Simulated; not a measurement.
Input (RPA@PBE/cc-pVQZ):

Input:
```yaml
crystal:
  periodic: [false, false, false]
  atoms:
    - {symbol: C, position_ang: [-2.35417190, 0.07608942, -0.07374204]}
    - {symbol: C, position_ang: [-1.13845496, 0.18525793, 0.47864528]}
    - {symbol: C, position_ang: [0.10161686, -0.69758492, 0.18502119]}
    - {symbol: C, position_ang: [1.30038884, 0.05204366, -0.18558989]}
    - {symbol: N, position_ang: [2.22369139, 0.68716770, -0.46635726]}
    - {symbol: H, position_ang: [-2.33933676, -0.74094104, -0.83540601]}
    - {symbol: H, position_ang: [-0.91162219, 0.93051683, 1.25082103]}
    - {symbol: H, position_ang: [-0.14448421, -1.38124696, -0.63127198]}
    - {symbol: H, position_ang: [0.37333025, -1.31333932, 1.05435056]}
basis:
  gaussian:
    orbitals: cc-pVQZ
hamiltonian:
  xc: pbe
total_charge: -1
magnetization: {spin_polarized: false}
correlation: {method: rpa, electrons: outside_noble_gas}
```

End of the output:

```
integrals: 2.17 GiB planned
2328 factors; integrals over basis functions are off by at most 8.0e-4 eV
mean field: 3.67 GiB planned
mean field evaluation 1: about -5685.9768 eV, gradient 6.4e1 eV
mean field evaluation 2: about -5685.9715 eV, gradient 6.4e1 eV
mean field evaluation 4: about -5690.5200 eV, gradient 4.4e1 eV
mean field evaluation 8: about -5695.9334 eV, gradient 2.5e0 eV
mean field evaluation 16: about -5695.9474 eV, gradient 2.6e-3 eV
mean field evaluation 32: about -5636.0170 eV, gradient 9.2e1 eV
mean field -5695.94741858 eV, -209.3222067809 hartree, gradient 5.0e-6 eV, S^2 0.000000; 0 other end points of the search recorded, 0 dependent functions left out
5 core orbitals not correlated
reference -5664.88056645 eV, -208.1805210230 hartree; 13, 13 occupied and 377, 377 virtual orbitals, 2328 factors
Total energy: -5704.02745968 eV, -209.6191428147 hartree
```
